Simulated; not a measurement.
Values are calculated unless marked as measured or tabulated.
Question: The polonium ion Po4+, [Hg]. Code: a radial shooting solver on a logarithmic mesh with Libxc functionals. Model: non-relativistic Kohn-Sham, exchange-only B88, spin-polarised, spherical densities, point nucleus. Every spin shell is full or empty, so the densities are truly spherical. Functionals are evaluated on that one density, not self-consistently. Rank these orbital-free kinetic functionals by their error against the exact value of the orbitals, and give that value: Thomas-Fermi, TF + vW, TF + vW/5, LC94, APBEK, revAPBEK, Perdew 92, Thakkar, LKT, PG1, DePristo-Kress, Ernzerhof.

Answer: Exact: 20673.6 hartree. From best to worst, with 100 (|E| - |E exact|)/|E exact| (equal figures are ties): LC94 +0.03, APBEK +0.06, DePristo-Kress -0.19, revAPBEK +0.19, Ernzerhof -0.46, Perdew 92 -0.66, Thakkar -0.78, TF + vW/5 +2.43, Thomas-Fermi -4.53, PG1 +12.18, LKT +15.64, TF + vW +30.30.

Timing: the calculation behind this took 0.4 s of wall time on one thread (processor not recorded).
